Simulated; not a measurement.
No+, 101 electrons, occupied as [Rn] 5f14 6d0.5 7p0.5 (fractional occupations, a model configuration). All-electron calculation, Dirac Kohn-Sham, PBE, spin-unpolarised, spherical densities, finite nucleus; open shells fill j = l - 1/2 first; Fermi nuclear charge, rms radius 5.9 fm (estimated from 0.836 A^(1/3) + 0.57 fm). Program: a radial shooting solver on a logarithmic mesh with Libxc functionals.

Normalised radial functions P(r) = r R(r) (large component), r in bohr:

r            6s1/2    6d3/2    7p1/2
0.0004924   0.0633   0.0000   0.0029
0.0006835   0.0772   0.0000   0.0039
0.0009565   0.0934   0.0000   0.0051
0.001328    0.1106   0.0001   0.0067
0.001843    0.1280   0.0001   0.0089
0.002579    0.1436   0.0002   0.0120
0.00358     0.1524   0.0005   0.0161
0.00501     0.1483   0.0010   0.0218
0.006955    0.1231   0.0021   0.0291
0.009655    0.0685   0.0044   0.0378
0.01351    -0.0208   0.0093   0.0467
0.01876    -0.1272   0.0187   0.0515
0.02604    -0.2110   0.0357   0.0459
0.03643    -0.2001   0.0631   0.0213
0.05058    -0.0394   0.0958  -0.0218
0.07021     0.2084   0.1158  -0.0634
0.09825     0.3021   0.0866  -0.0598
0.1364      0.0161  -0.0141   0.0140
0.1908     -0.3931  -0.1363   0.0935
0.2649     -0.2429  -0.1356   0.0499
0.3678      0.4169   0.0463  -0.0949
0.5146      0.5133   0.2331  -0.1204
0.7144     -0.3434   0.1579   0.0662
0.9918     -1.0570  -0.1523   0.2264
1.388      -0.9221  -0.4639   0.1357
1.927      -0.4225  -0.6030  -0.1488
2.674      -0.1052  -0.5723  -0.4290
3.742      -0.0120  -0.4276  -0.5396
5.195      -0.0005  -0.2457  -0.4281
7.27       0.0000  -0.0937  -0.2067
10.09      0.0000  -0.0206  -0.0544
14.01      0.0000  -0.0020  -0.0063

6s1/2: eigenvalue -70.317 eV, 5 radial nodes at r = 0.0126, 0.0534, 0.138, 0.301, 0.639 bohr, <r> = 1.21 bohr, 90 % of the charge inside 1.73 bohr. 6d3/2: eigenvalue -6.554 eV, 3 radial nodes at r = 0.131, 0.344, 0.857 bohr, <r> = 2.94 bohr, 90 % of the charge inside 4.72 bohr. 7p1/2: eigenvalue -6.268 eV, 5 radial nodes at r = 0.0434, 0.130, 0.298, 0.649, 1.65 bohr, <r> = 4.34 bohr, 90 % of the charge inside 6.40 bohr.

Run time: the calculation behind this took 0.2 s (wall time) on one thread (processor not recorded).
